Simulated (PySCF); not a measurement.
C₄H₁₂Al₂F₂, singlet, geometry from GFN2-xTB (such geometries of metal compounds can be far from the true shape). Base run: PySCF with WB97X/STO-3G.

Geometry (Å):
```xyz
20

Al     1.4397    -0.0136     0.0195
Al    -1.4392     0.0131    -0.0190
F      0.0119     1.1669     0.0043
C      2.1863    -0.0266     1.8555
H      1.9074    -0.9176     2.4278
H      1.8706     0.8334     2.4556
H      3.2785    -0.0036     1.8340
C      2.1518    -0.0143    -1.8307
H      2.8380    -0.8445    -2.0186
H      2.7106     0.8955    -2.0674
H      1.3538    -0.0927    -2.5786
F     -0.0117    -1.1672     0.0011
C     -2.1600     0.0205     1.8276
H     -2.8156    -0.8315     2.0273
H     -2.7540     0.9125     2.0449
H     -1.3638    -0.0151     2.5807
C     -2.1787     0.0213    -1.8580
H     -1.9633    -0.8985    -2.4118
H     -1.7995     0.8444    -2.4731
H     -3.2665     0.1227    -1.8421
```
All else is at PySCF's defaults.

All variants below ran on the same shared machine, one core each. Differences are taken from the largest grid of the series, which the next largest meets within 10 µEh (grids.level = 7: -833.809561 Eh). The cheapest run took about 12 core-seconds (a rough figure).

| setting | grid points | cost, times the cheapest (rough) | difference in total energy (µEh) |
|---|---|---|---|
| grids.level = 1 | 73688 | 1 | -916 |
| grids.prune = dft.gen_grid.sg1_prune | 102584 | 1 | -602 |
| grids.atom_grid = (50, 194) | 132056 | 1 | -330 |
| grids.level = 2 | 156288 | 1 | 112 |
| base | 241056 | 2 | 38 |
| grids.prune = off | 386544 | 2 | 37 |
| grids.level = 5 | 628248 | 2 | -7 |
| grids.level = 7 | 1298040 | 4 | reference |

Times come from a shared machine, hold the start-up and are rough.
